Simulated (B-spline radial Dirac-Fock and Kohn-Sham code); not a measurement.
# Auger decay of the M5 hole in At³⁺

System: the At³⁺ ion in the configuration [Xe] 4f14 5d10 6s2 6p2.

Input file task.json (cfg lists n, l and occupation; rrms is the nuclear radius in fm):

```json
{"items": [{
  "Z": 85,
  "q": 3,
  "cfg": [[1, 0, 2], [2, 0, 2], [2, 1, 6], [3, 0, 2], [3, 1, 6], [3, 2, 10], [4, 0, 2], [4, 1, 6], [4, 2, 10], [4, 3, 14], [5, 0, 2], [5, 1, 6], [5, 2, 10], [6, 0, 2], [6, 1, 2]],
  "A": 210,
  "rrms": 5.5391,
  "do": ["binding", "quiet", "decay"],
  "holes": ["K", "L1", "L2", "L3", "M1", "M2", "M3", "M4", "M5", "N1", "N2", "N3", "N4", "N5", "N6", "N7"]
}]}
```

Run with: `python xray_run.py task.json out`

Model: independent-particle rates on relativistic LDA orbitals of the hole state (multipoles up to L = 3, Coulomb Auger matrix elements, transition energies from Dirac-Fock). Program: a radial finite-basis atomic code. Kinetic energies are configuration averages from the vacuum level; the two-hole energies are estimated from single-hole states.

```
transition  kinetic energy (eV)  width (meV)  share (%)
   M5-N1N5               1157.9          102        3.5
   M5-N2N5               1296.8          104        3.6
   M5-N3N5               1448.0          155        5.4
   M5-N1N7               1461.1         48.5        1.7
   M5-N2N7               1600.8         27.1        0.9
   M5-N4N5               1671.9          219        7.6
   M5-N5N5               1700.2          244        8.5
   M5-N4N7               1976.2          124        4.3
   M5-N5N6               1997.8          193        6.7
   M5-N5N7               2006.2          311       10.8
   M5-N5O3               2099.5         31.2        1.1
   M5-N5O4               2178.6         32.3        1.1
   M5-N5O5               2183.2         61.5        2.1
   M5-N6N7               2301.7          515       17.9
   M5-N7N7               2308.9          353       12.3
   M5-N7O5               2487.5         36.6        1.3
```

The listed channels hold 89 % of the non-radiative rate. Summed by principal shells, of 2.88 eV in all: MNN 87.3 %, MNO 11.7 %, MOO 0.5 %, MNP 0.3 %.

Values without a named source are computed, but for edge energies of neutral atoms, which are taken from tables.
